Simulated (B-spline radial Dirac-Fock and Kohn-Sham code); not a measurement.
# Relativistic shifts of the levels of Th⁸⁺

System: the Th⁸⁺ ion in the configuration 1s2 2s2 2p6 3s2 3p6 3d10 4s2 4p6 4d10 4f14 5s2 5p6 5d10 6s2 6p2.

Both columns are ΔSCF binding energies of the configuration average from a radial finite-basis atomic code: non-relativistic Hartree-Fock with a point nucleus, and Dirac-Fock with a finite nucleus and the Coulomb interaction alone, averaged over the two j levels with weights 2j+1.

| shell | Hartree-Fock (eV) | Dirac-Fock (eV) | shift (eV) | shift (%) |
| --- | --- | --- | --- | --- |
| 1s | 96646.9 | 110433.5 | +13786.65 | +14.26 |
| 2s | 16894.6 | 20679.7 | +3785.05 | +22.40 |
| 2p | 16309.2 | 17606.7 | +1297.49 | +7.96 |
| 3s | 4351.6 | 5319.4 | +967.76 | +22.24 |
| 3p | 4067.5 | 4436.4 | +368.89 | +9.07 |
| 3d | 3542.5 | 3511.9 | -30.54 | -0.86 |
| 4s | 1190.4 | 1448.4 | +258.03 | +21.68 |
| 4p | 1059.4 | 1151.7 | +92.35 | +8.72 |
| 4d | 817.4 | 804.4 | -12.98 | -1.59 |
| 4f | 481.6 | 446.5 | -35.16 | -7.30 |
| 5s | 345.5 | 404.7 | +59.19 | +17.13 |
| 5p | 293.0 | 310.1 | +17.11 | +5.84 |
| 5d | 200.4 | 194.1 | -6.30 | -3.14 |
| 6s | 123.5 | 137.8 | +14.23 | +11.52 |
| 6p | 108.2 | 111.9 | +3.67 | +3.39 |

Relativity binds 1s, 2s, 2p, 3s, 3p, 4s, 4p, 5s, 5p, 6s, 6p more strongly, among those listed most of all 2s in relative terms, and 3d, 4d, 4f, 5d more weakly, because the contracted s and p shells screen the nucleus better.

Values without a named source are computed, but for edge energies of neutral atoms, which are taken from tables.
